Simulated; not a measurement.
The gradient vanishes at this geometry of [InH3F]−.

```xyz
5

In     0.0000     0.1441     0.0000
H      1.7754    -0.0810     0.0000
H      0.0000     2.0512     0.0000
H     -1.7754    -0.0810     0.0000
F      0.0000    -2.0334     0.0000
```
Charge -1, spin multiplicity 1.

### Question
Is this stationary point a minimum or a saddle point for PBE/def2-TZVPD with def2 ECPs, restricted? Give the evidence from the Hessian.

### Answer
First-order saddle, 569i cm⁻¹. Harmonic wavenumbers (cm⁻¹): 569i, 315, 407, 535, 687, 757 (the lowest ones). The lowest imaginary mode moves mainly H3, H2, H4. Stepping along it and relaxing lowers the energy by 33.9 kcal/mol: the bonds are kept, in a shape that is tetrahedral (that point against this one: H–In 1.79 against 1.79/1.91 Å; F–In 2.08 against 2.18 Å; sorted bond angles differing by up to 75°), and the point group is then C3v (minimum).
